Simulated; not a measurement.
# Strength of the Zn–O bond: CH4O2Zn → CH3OZn + OH

Gas-phase species: CH4O2Zn `C[O][Zn][OH]`, singlet; CH3OZn `C[O][Zn]`, doublet; OH, doublet. The bond broken is the one whose loss leaves CH3OZn `C[O][Zn]`, relaxed to its own shape; its unpaired electron may spread away from that site.

Shapes, held fixed at every level: PBE0-D4/def2-TZVP. Programs: an electronic-structure code. The zero-point and thermal change to 298 K, harmonic and unscaled (PBE0-D4/def2-TZVP), is -10.5 kJ/mol.

**Question.** Estimate ΔH(298 K) of this reaction.

**Answer.** wB97X-V/def2-TZVPP gives ΔH(298 K) = +408.9 kJ/mol; the levels span +238.9 to +484.3. The median of the levels is +388.3. Hartree–Fock misses the correlation of the pair that is broken and comes out low. No measured value is set beside it here. Open shells run unrestricted. Relativity is left out for Zn. Core time is wall time times threads, on shared x86 and Arm servers, and rough.

| level | kind | ΔH(298 K) (kJ/mol) | core time (sum over the molecules) |
| --- | --- | --- | --- |
| HF/def2-SVP | Hartree–Fock | +238.9 | – |
| SPW92/def2-TZVPP | LDA | +484.3 | 6.8 s |
| r2SCAN-D4/def2-TZVPP | meta-GGA | +390.7 | 22 s |
| B3LYP-D4/def2-TZVPP | global hybrid | +379.4 | 20 s |
| BHLYP-D4/def2-TZVPP | global hybrid | +359.7 | 16 s |
| PBE0-D4/def2-TZVPP | global hybrid | +385.8 | 15 s |
| wB97M-V/def2-TZVPP | range-separated hybrid | +404.3 | 50 s |
| wB97X-V/def2-TZVPP | range-separated hybrid | +408.9 | 39 s |

Time and hardware: 27 timed runs behind this (inputs of 2 to 8 atoms) needed 0.31 to 81 s of wall time each (median 1.8 s), on 2 to 4 threads of various AMD EPYC, Arm Neoverse and Intel Xeon processors. For example: PBE0-D4/def2-TZVPP single point (3 runs), 0.41 to 2.2 s each; PBE0-D4/def2-TZVP vibrational analysis (3 runs), 2.7 to 81 s each. This isn't a like-for-like benchmark. The hosts were shared, and the program was a development build.
